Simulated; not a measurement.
Consider the formal exchange of groups at the Si–O bond: `C[SiH](O)Cl` + `CCS[SiH2]Cl` → `C[SiH](Cl)S[SiH2]Cl` + `CCO`.

Computed with an electronic-structure code on PBE0-D4/def2-TZVP structures; ΔE is electronic, products minus reactants. CBS: MP2 limit from def2 TZ/QZ plus the TZ coupled-cluster correction, frozen cores. Functionals use def2-TZVPP. Each species was taken in one conformer, which may not be the lowest.

| level | ΔE (kJ/mol) |
| --- | --- |
| B2PLYP | 75.9 |
| r2SCAN | 70.9 |
| MP2/def2-QZVPP | 76.1 |
| MP2/CBS(def2) | 75.9 |

Question: What does CCSD(T)/CBS give? (An estimate is asked.)

Answer: The calculation gave: +73.4 kJ/mol. The listed levels differ from it by 2.5, -2.5, 2.7, 2.5 kJ/mol.

Largest T1 diagnostic among the species: 0.010.

The D4 term adds −5.6 kJ/mol with B3LYP and −3.2 kJ/mol with PBE0; it sums over pairs of atoms, weighted by their polarisabilities, and B3LYP, whose exchange is more repulsive, gets the larger term.

B3LYP here is the variant with VWN-RPA as its local correlation; programs differ in this.

CCSD(T)/CBS has its own doubt, a few kJ/mol and more with outer-core shells, so smaller differences from it don't rank the levels.

Wall-clock times of runs on species here: PBE0-D4/def2-TZVP vibrational analysis (2 runs), 63 s to 2.5 min each. They ran on 2 threads (processor not recorded). Development build of the program.
